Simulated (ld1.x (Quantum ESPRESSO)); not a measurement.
Results of a calculation; reference values are marked as such.
## Hardness and transferability of assorted potentials

Generated with ld1.x 7.5 (TM, RRKJ, ultrasoft, PAW), atompaw 4.2 or ONCVPSP 4.0.1. The cutoff is in Ry: for ld1.x and atompaw files where the sum of valence levels is converged to 10 mRy in a Bessel basis, for ONCV files where the hardest occupied wave has 1 mHa per electron of residual kinetic energy. The error is the largest all-electron minus pseudo excitation energy over each file’s own test configurations (ionisations up to +4, promotions, holes and added fractions of an electron), all of which were solved. The labels leave out finer settings (local radius, basis sizes, second energies), which also bear on the numbers. Spin-polarised tests are not counted. The rows are a selection from randomly drawn settings: files with unsolved tests, undetermined cutoffs or missed reference levels are left out.

A true bound ghost makes a file unfit for plane-wave use even where its test errors are small: the radial tests pick states by their node count and pass the ghost by.

```csv
element,potential,cutoff (Ry),largest error (meV),bound ghosts
Ti,"PAW, PBEsol, scalar-relativistic, rc 1.50/2.15/2.45 (spd), local smoothed, core correction yes, reference 3s2 3p6 3d2 4s2 4p0",30,+12,none
Fe,"TM, PBE, scalar-relativistic, rc 2.65/2.20/1.70 (spd), local smoothed, core correction yes, reference 3d6 4s2 4p0",90,-329,none
As,"ultrasoft, PBE, scalar-relativistic, rc 1.45/1.85/1.65 (spd), local smoothed, core correction yes, reference 4s1 4p4",15,-381,none
Mo,"TM, PBE, scalar-relativistic, rc 1.10/1.95/1.55 (spd), local d, core correction no, reference 4s2 4p6 4d3 5s0 5p0",100,-73,none
Ag,"TM semilocal, PBE, scalar-relativistic, rc 2.00/1.15/1.30 (spd), local d, core correction yes, reference 4p6 4d10 5s1 5p0",120,-63,none
Hf,"ultrasoft, PBE, scalar-relativistic, rc 2.95/3.45/2.60/3.85 (spdf), local f, core correction no, reference 5d2 6s2 6p0",12,+305,none
Po,"TM, PBE, scalar-relativistic, rc 1.90/1.85/2.00 (spd), local s, core correction yes, reference 6s2 6p4",35,-464,d
```

Task: Fill in the row for Mn: TM semilocal, LDA (PZ), scalar-relativistic, rc 1.90/2.40/1.10 (spd), local s, core correction yes, reference 3d5 4s2 4p0.

Result: cutoff 160 Ry, largest error -236 meV, bound ghosts: none.

Time and hardware: 8 timed runs behind this took 1.1 to 2.9 s of wall time each (median 1.4 s), on one thread (processor not recorded).
